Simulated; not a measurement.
```yaml
crystal:
  periodic: [false, false, false]
  atoms:
    - {symbol: Ge, position_ang: [-1.659348, 2.438496, 0.789201]}
    - {symbol: Ge, position_ang: [0.929214, -1.758597, 0.999559]}
    - {symbol: Ge, position_ang: [-0.423009, 0.641702, -0.664745]}
    - {symbol: Ge, position_ang: [0.596918, -2.235564, -1.685277]}
    - {symbol: O, position_ang: [0.034289, -2.779055, -3.163962]}
    - {symbol: O, position_ang: [0.852844, 0.664829, -2.005352]}
    - {symbol: O, position_ang: [2.057319, -0.379845, 0.702902]}
    - {symbol: O, position_ang: [-0.109901, 1.365373, 0.944364]}
    - {symbol: O, position_ang: [-0.413291, -1.200527, -0.408633]}
    - {symbol: O, position_ang: [-1.897232, 1.585345, -0.879949]}
    - {symbol: O, position_ang: [0.300077, -2.172458, 2.534424]}
    - {symbol: O, position_ang: [1.462547, -2.926541, -0.279139]}
    - {symbol: O, position_ang: [-2.907865, 2.073472, 1.953253]}
    - {symbol: O, position_ang: [1.735701, -0.488061, -1.872958]}
    - {symbol: H, position_ang: [-3.227766, 1.150435, 1.989003]}
    - {symbol: H, position_ang: [1.877588, 0.412263, 1.264601]}
    - {symbol: H, position_ang: [-1.392028, 3.942315, 0.737308]}
    - {symbol: H, position_ang: [2.183951, -0.333569, -0.954621]}
basis:
  gaussian: {orbitals: def2-TZVP, initial_orbitals: start.molden}
total_charge: 1
magnetization: {spin_polarized: true, initial_magnetization: 1}
hamiltonian: {xc: pbe0, dispersion: d4}
scf: {omitted_lower_state_checks: [starts]}
output: {orbitals: {seedname: orbitals}}
```

The file start.molden holds the orbitals of an earlier run on this structure, at another level or in another basis.

```sh
$ dft run in.yaml --threads 4 --pin off --events-out ev --progress --plain --max-ram 6963MiB
```

Q: Does this run fit into the memory that it is given?

A: No. It has 526 basis functions, and the program plans for 11 GiB where 7 GiB are given.

Cost: the PBE0-D4/def2-TZVP single point behind this (18 atoms in its input) lasted 28 s of wall time on 4 threads of Intel Xeon at 2.5 GHz. The host was shared, so the time is rough. The program was a development build.
